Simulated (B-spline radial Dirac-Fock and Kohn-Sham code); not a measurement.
Photoemission from Cm⁶⁺ at 4330 eV, detector at θ = 54.7°, φ = 180°

System: curium as Cm⁶⁺, configuration [Rn] 5f4. The computed values come from a radial finite-basis atomic code: Dirac-Hartree-Slater photoionisation with a Latter tail; cross sections with all multipoles, angular parameters from the dipole term and its interference with E2. Thresholds are orbital energies of the model. For linearly polarised light dσ/dΩ = σ/(4π) [1 + β P₂(cos θ) + (δ + γ cos²θ) sin θ cos φ], with θ from the polarisation vector and φ the angle between the beam and the projection of the electron momentum on the plane normal to the polarisation. The dipole factor is 1 + βP₂ and the non-dipole term is the rest of the bracket. Open shells are filled statistically over j.

Input file task.json (cfg lists n, l and occupation; rrms is the nuclear radius in fm):

```json
{"items": [{
  "Z": 96,
  "q": 6,
  "cfg": [[1, 0, 2], [2, 0, 2], [2, 1, 6], [3, 0, 2], [3, 1, 6], [3, 2, 10], [4, 0, 2], [4, 1, 6], [4, 2, 10], [4, 3, 14], [5, 0, 2], [5, 1, 6], [5, 2, 10], [5, 3, 4], [6, 0, 2], [6, 1, 6]],
  "A": 247,
  "rrms": 5.8153,
  "do": "xps",
  "hv": [94.6, 110.0, 127.0, 139.0, 150, 162.0, 279.0, 300, 328.0, 400, 473.0, 549.0, 600, 627.0, 637.0, 987.0, 1230.0, 1253.6, 1770.0, 2000.0, 2200.0, 2600.0, 4330.0, 5100.0, 5414.7, 6330.0, 7770.0, 8500.0, 9251.7, 12000]
}]}
```

Command: `python xray2_run.py task.json out`

```csv
subshell,threshold (eV),σ (kb),β,γ,δ,dipole factor,non-dipole term,dσ/dΩ (kb/sr)
3d5/2,4101.4,203,0.56,-0.25,-0.062,1.000,+0.118,18.1
4s,1750.6,6.85,1.68,0.73,-0.003,1.001,-0.195,0.439
4p1/2,1579.8,8.64,1.60,0.31,-0.010,1.001,-0.075,0.637
4p3/2,1280.2,22.5,1.56,0.03,-0.001,1.001,-0.009,1.77
4d3/2,1005.5,25.4,1.34,0.02,0.040,1.001,-0.037,1.95
4d5/2,950.8,34.6,1.37,0.09,0.035,1.001,-0.053,2.61
4f5/2,587.8,13.9,1.07,0.68,0.163,1.001,-0.320,0.753
4f7/2,572.8,17.1,1.04,0.72,0.165,1.001,-0.330,0.913
5s,469.0,2.09,1.71,0.47,-0.005,1.002,-0.124,0.146
5p1/2,399.3,2.45,1.70,0.12,-0.014,1.001,-0.022,0.191
5p3/2,323.1,5.82,1.65,-0.03,0.000,1.001,+0.007,0.467
5d3/2,219.0,5.25,1.42,0.10,0.041,1.001,-0.062,0.392
5d5/2,207.3,7.07,1.41,0.18,0.035,1.001,-0.079,0.519
5f5/2,91.38,0.526,1.08,0.72,0.155,1.001,-0.324,0.0283
5f7/2,89.45,0.643,1.05,0.76,0.157,1.001,-0.334,0.0341
6s,135.0,0.506,1.72,0.42,-0.005,1.002,-0.109,0.0359
6p1/2,111.9,0.536,1.72,0.09,-0.014,1.002,-0.014,0.0421
6p3/2,95.81,1.22,1.67,-0.03,0.001,1.001,+0.008,0.0984
```
